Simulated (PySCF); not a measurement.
# How methods differ on the ionisation energy of Db⁹⁰⁺

Db⁹⁰⁺ [Ne] 3s2 3p3 [3p1/2^2 3p3/2^1, M_J = 3/2] → Db⁹¹⁺ [Ne] 3s2 3p2 [3p1/2^2, M_J = 0], as a difference of total energies. Calculation: PySCF 2.14, in an uncontracted even-tempered set (17 s from 42 bohr⁻², ratio 2.4; 15 p from 54 bohr⁻², ratio 2.4; 4 d from 180 bohr⁻², ratio 2.6; 4 f from 270 bohr⁻², ratio 2.6); the two-component X2C-1e Hamiltonian. Correlated levels: 1s2 frozen; the 50 highest virtual spinors dropped. "Screened" scales the spin-orbit matrix elements by Boettger's factors to mimic the two-electron term; Breit and QED terms are absent.

| method | ionisation energy (eV) |
| --- | --- |
| GHF (spin-free) | 14442.4 |
| GMP2 (spin-free) | 14443.2 |
| GHF (screened spin-orbit) | 13890.5 |
| GMP2 (screened spin-orbit) | 13891.4 |

Breit and QED terms and the two-electron picture change are absent.

The spin-free rows relax to the high-spin LS determinant and lack the spin-orbit shift.

The labels give the starting determinants; with spin-orbit coupling the two ends relaxed to ⟨J²⟩ = 3.75, ⟨L²⟩ = 2.78, ⟨S²⟩ = 1.57 and ⟨J²⟩ = 0.00, ⟨L²⟩ = 1.42, ⟨S²⟩ = 1.42.

For comparison: 13900 ± 300 eV (theoretical estimate listed by NIST; NIST Atomic Spectra Database, ionization energies).
